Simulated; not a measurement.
Correlation energies from several functionals, in hartree. Species: Ta61+ [Ne] 3s2; At2+ [Hg] 6p3; Cn [Rn] 5f14 6d10 7s2; Sr [Kr] 5s2. Method: non-relativistic Kohn-Sham, exchange-only B88, spin-polarised, spherical densities, point nucleus; computed with a radial shooting solver on a logarithmic mesh with Libxc functionals. Every spin shell is full or empty, so the densities are truly spherical. Functionals are evaluated on that one density, not self-consistently.

[
 {"functional": "PW92", "Ta61+": "-1.6325", "At2+": "-8.7618", "Cn": "-12.202", "Sr": "-3.4394"},
 {"functional": "VWN5", "Ta61+": "-1.6370", "At2+": "-8.7975", "Cn": "-12.248", "Sr": "-3.4545"},
 {"functional": "PZ", "Ta61+": "-1.6394", "At2+": "-8.7683", "Cn": "-12.220", "Sr": "-3.4378"},
 {"functional": "Chachiyo", "Ta61+": "-1.6248", "At2+": "-8.6674", "Cn": "-12.082", "Sr": "-3.3907"},
 {"functional": "PBE", "Ta61+": "-0.51065", "At2+": "-5.1629", "Cn": "-7.4172", "Sr": "-1.8465"},
 {"functional": "PBEsol", "Ta61+": "-0.61965", "At2+": "-5.7761", "Cn": "-8.2393", "Sr": "-2.1116"},
 {"functional": "LYP", "Ta61+": "-0.61705", "At2+": "-4.5286", "Cn": "-6.2560", "Sr": "-1.8341"},
 {"functional": "PW91", "Ta61+": "-0.65026", "At2+": "-5.5404", "Cn": "-7.9217", "Sr": "-2.0035"},
 {"functional": "AM05", "Ta61+": "-1.4757", "At2+": "-8.2681", "Cn": "-11.578", "Sr": "-3.1789"},
 {"functional": "revTPSS", "Ta61+": "-0.52210", "At2+": "-5.2002", "Cn": "-7.4645", "Sr": "-1.8807"},
 {"functional": "SCAN", "Ta61+": "-0.53552", "At2+": "-5.1909", "Cn": "-7.4734", "Sr": "-1.8548"},
 {"functional": "r2SCAN", "Ta61+": "-0.54117", "At2+": "-5.2096", "Cn": "-7.4734", "Sr": "-1.8704"},
 {"functional": "Tao-Mo", "Ta61+": "-0.47386", "At2+": "-5.0491", "Cn": "-7.2887", "Sr": "-1.7664"}
]

Cost: 4 timed runs behind this took 0.16 to 0.53 s of wall time each, on one thread (processor not recorded).
